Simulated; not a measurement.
Reaction (ligand exchange at a B–O bond): `FCOBO[SiH3]` + NH₃ → `NBO[SiH3]` + `OCF`

Gas-phase electronic energies from the program, PBE0-D4/def2-TZVP geometries. CBS: MP2 limit from def2 TZ/QZ plus the TZ coupled-cluster correction, frozen cores. This one scheme is used for every species. DFT in def2-TZVPP. One conformer a species, not always the lowest.

| level | ΔE (eV) |
| --- | --- |
| PBE0 | 0.05 |
| MP2/def2-SVP | 0.13 |

(1) What does CCSD(T)/CBS give? (Estimate.)

(2) What do rigid-rotor, harmonic-oscillator terms from PBE0-D4/def2-TZVP frequencies (298.15 K, 1 bar) make of the CCSD(T)/CBS value? (Estimate.)

Largest T1 diagnostic among the species: 0.013.

Answers

(1) The calculation gave: +0.14 eV. The listed levels differ from it by -0.09, -0.01 eV.

(2) The program gave: ΔZPE = +0.04 eV, ΔH = +0.15 eV, ΔS = 15 J/(mol·K), ΔG = +0.11 eV.

The D4 term adds +0.03 eV with B3LYP and +0.02 eV with PBE0; it sums over pairs of atoms, weighted by their polarisabilities, and B3LYP, whose exchange is more repulsive, gets the larger term. Leaving LDA and LC-ωPBE aside and taking each functional with its dispersion term where it has one, the values, not all of them listed here, spread over 0.08 eV, from PBE-D4 to B97M-V. From BLYP to BHLYP (50 % exact exchange), in def2-TZVPP and without D4, ΔE moves by +0.04 eV.

B3LYP here is the variant with VWN-RPA as its local correlation; programs differ in this.

CCSD(T)/CBS has its own doubt, a few kJ/mol and more with outer-core shells, so smaller differences from it don't rank the levels.

Wall-clock times of runs on species here (4 to 12 atoms): LC-wPBE/def2-TZVPP single point (2 runs), 0.75 to 1.9 s each; PBE0-D4/def2-TZVP vibrational analysis (4 runs), 7.5 s to 2.3 min each. They ran on 2 to 4 threads of AMD EPYC 7R13 (where recorded). Some hosts were shared with other jobs. The program was a development build.
